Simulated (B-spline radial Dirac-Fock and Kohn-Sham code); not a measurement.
## X-ray form factors of thorium in several charge states

Model: Dirac-Fock orbitals of the configuration average with a finite nucleus. Program: a radial finite-basis atomic code.

Configurations: Th³⁷⁺ [Kr] 4d10 4f7; Th⁴¹⁺ [Kr] 4d10 4f3; Th⁴²⁺ [Kr] 4d10 4f2; Th⁴⁴⁺ [Kr] 4d10; Th⁴⁵⁺ [Kr] 4d9; Th⁴⁸⁺ [Kr] 4d6. The first column is f₀ of Th³⁷⁺, the others are differences from it.

| s (Å⁻¹) | Th³⁷⁺ | Δ Th⁴¹⁺ | Δ Th⁴²⁺ | Δ Th⁴⁴⁺ | Δ Th⁴⁵⁺ | Δ Th⁴⁸⁺ |
| --- | --- | --- | --- | --- | --- | --- |
| 0 | 53.000 | -4.000 | -5.000 | -7.000 | -8.000 | -11.000 |
| 0.05 | 52.932 | -3.988 | -4.986 | -6.981 | -7.978 | -10.970 |
| 0.1 | 52.727 | -3.954 | -4.943 | -6.923 | -7.912 | -10.882 |
| 0.15 | 52.389 | -3.897 | -4.873 | -6.828 | -7.804 | -10.735 |
| 0.2 | 51.922 | -3.818 | -4.777 | -6.698 | -7.655 | -10.533 |
| 0.25 | 51.330 | -3.719 | -4.655 | -6.533 | -7.467 | -10.279 |
| 0.3 | 50.620 | -3.602 | -4.511 | -6.337 | -7.243 | -9.975 |
| 0.35 | 49.800 | -3.467 | -4.345 | -6.112 | -6.987 | -9.627 |
| 0.4 | 48.879 | -3.318 | -4.161 | -5.862 | -6.701 | -9.239 |
| 0.45 | 47.866 | -3.156 | -3.961 | -5.589 | -6.390 | -8.816 |
| 0.5 | 46.773 | -2.983 | -3.748 | -5.299 | -6.058 | -8.364 |
| 0.6 | 44.387 | -2.615 | -3.294 | -4.679 | -5.348 | -7.394 |
| 0.7 | 41.812 | -2.234 | -2.822 | -4.031 | -4.606 | -6.377 |
| 0.8 | 39.137 | -1.855 | -2.352 | -3.383 | -3.864 | -5.356 |
| 0.9 | 36.444 | -1.495 | -1.904 | -2.762 | -3.150 | -4.369 |
| 1 | 33.808 | -1.164 | -1.490 | -2.186 | -2.488 | -3.449 |
| 1.1 | 31.288 | -0.870 | -1.122 | -1.668 | -1.893 | -2.620 |
| 1.2 | 28.930 | -0.618 | -0.805 | -1.219 | -1.375 | -1.896 |
| 1.4 | 24.813 | -0.241 | -0.326 | -0.530 | -0.584 | -0.786 |
| 1.6 | 21.549 | -0.013 | -0.033 | -0.096 | -0.091 | -0.100 |

Values without a named source are computed, but for edge energies of neutral atoms, which are taken from tables.
